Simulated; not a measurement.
Reactions of BFGaH3 (`[BH2][GaH][F]`).

Isolated molecules relaxed with PBE0-D4/def2-TZVP; ΔE leaves out vibrations. CBS: MP2 limit from def2 TZ/QZ plus the TZ coupled-cluster correction, frozen cores. This one scheme is used for every species. Double bonds are as drawn, so ΔE can hold a change between cis and trans. Functionals use def2-TZVPP. For Br, Ga, Se outer-core shells are correlated without core-valence functions, which leaves a few kJ/mol of doubt a bond. Scalar relativity is left out up to krypton. One conformer a species, not always the lowest.

```csv
reaction,CCSD(T)/CBS(def2) (kJ/mol)
`[BH2][GaH][F]` + `FC(Cl)C[SiH3]` → `BCC(F)Cl` + `[F][GaH][SiH3]`,-43
`[BH2][GaH][F]` + `BC1C=CN1` → `[BH2][Ga]([BH2])[F]` + `C1=CNC1`,?
`[BH2][GaH][F]` + H₂ → `[BH2][GaH2]` + H–F,79
`[BH2][GaH][F]` + `BN/C(C)=C\F` → `B[NH][GaH][F]` + `B/C(C)=C/F`,-136
`[BH2][GaH][F]` + `[SiH3][AlH][Br]` → `[F][GaH][Br]` + `[BH2][AlH][SiH3]`,58
`[BH2][GaH][F]` + `BN` → `BNB` + `[F][GaH2]`,-113
`[BH2][GaH][F]` + `[OH][Ga]([Cl])[O][SiH3]` → `B[O][Ga]([Cl])[O][SiH3]` + `[F][GaH2]`,-143
`[BH2][GaH][F]` + `C[Se][AlH][OH]` → `C[Se][GaH][F]` + `[BH2][AlH][OH]`,30
`[BH2][GaH][F]` + HCl → `[F][GaH][Cl]` + BH₃,?
`[BH2][GaH][F]` + H₂O → `[OH][GaH][F]` + BH₃,?
```

(1) Fill in the missing values. (An estimate is asked.)

Largest T1 diagnostic: 0.015, for `BC1C=CN1`.

Results:

(1) Computed: `[BH2][GaH][F]` + `BC1C=CN1` → `[BH2][Ga]([BH2])[F]` + `C1=CNC1`: +43.0 kJ/mol; `[BH2][GaH][F]` + HCl → `[F][GaH][Cl]` + BH₃: -125.8 kJ/mol; `[BH2][GaH][F]` + H₂O → `[OH][GaH][F]` + BH₃: -66.2 kJ/mol.

Wall-clock times of runs on species here (2 to 13 atoms): PBE0-D4/def2-TZVPP single point (29 runs), 0.05 to 6.5 s each on 2 to 4 threads, plus one NVIDIA H100 GPU for one of the runs; PBE0-D4/def2-TZVP vibrational analysis (24 runs), 0.15 s to 2.8 min each on 2 to 4 threads, plus one NVIDIA H100 GPU for one of the runs. They ran on various AMD EPYC, Arm Neoverse and Intel Xeon processors (where recorded). Some hosts and some GPUs were shared, so the times are rough. The program was a development build.
